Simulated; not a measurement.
Consider the ligand exchange at the In–F bond: `C[N](C)[In]([F])[N](C)C` + HCl → `C[N](C)[In]([Cl])[N](C)C` + H–F.

Program: an electronic-structure code. Geometries: PBE0-D4/def2-TZVP. ΔE: electronic, gas phase. CBS: MP2 limit from def2 TZ/QZ plus the TZ coupled-cluster correction, frozen cores. This one scheme is used for every species. DFT in def2-TZVPP. def2 core potentials past Kr. For In outer-core shells are correlated without core-valence functions, which leaves a few kJ/mol of doubt a bond. Each species was taken in one conformer, which may not be the lowest.

```
        level  ΔE (kcal/mol)
          PBE          -12.1
         BLYP           -9.6
      LC-ωPBE          -12.1
HF/def2-QZVPP          -14.6
```

**Question.** What does CCSD(T)/CBS give? (Estimate.)

**Answer.** The program gave: -15.0 kcal/mol. The listed levels differ from it by 2.9, 5.4, 2.9, 0.4 kcal/mol.

Largest T1 diagnostic among the species: 0.015.

From r2SCAN to r2SCAN0 (25 % exact exchange), in def2-TZVPP and without D4, ΔE moves by −2.0 kcal/mol. The D4 term adds −1.8 kcal/mol with B3LYP and −1.1 kcal/mol with PBE0; it sums over pairs of atoms, weighted by their polarisabilities, and B3LYP, whose exchange is more repulsive, gets the larger term. At CCSD(T), def2-SVP lies +2.1 kcal/mol from the extrapolated value and def2-TZVPP +0.1 kcal/mol.

CCSD(T)/CBS has its own doubt, a few kJ/mol and more with outer-core shells, so smaller differences from it don't rank the levels.

B3LYP here is the variant with VWN-RPA as its local correlation; programs differ in this.

Wall times of runs on species here (2 to 20 atoms): CCSD(T)/def2-QZVPP single point (2 runs), 0.75 to 0.95 s each on 2 threads; PBE0-D4/def2-TZVP relaxation (4 runs), 0.65 to 55 s each on 2 to 4 threads, plus one NVIDIA H100 GPU for 2 of the runs. The processor was AMD EPYC 7R13 (where recorded). Some hosts and some GPUs were shared with other jobs. The program was a development build.
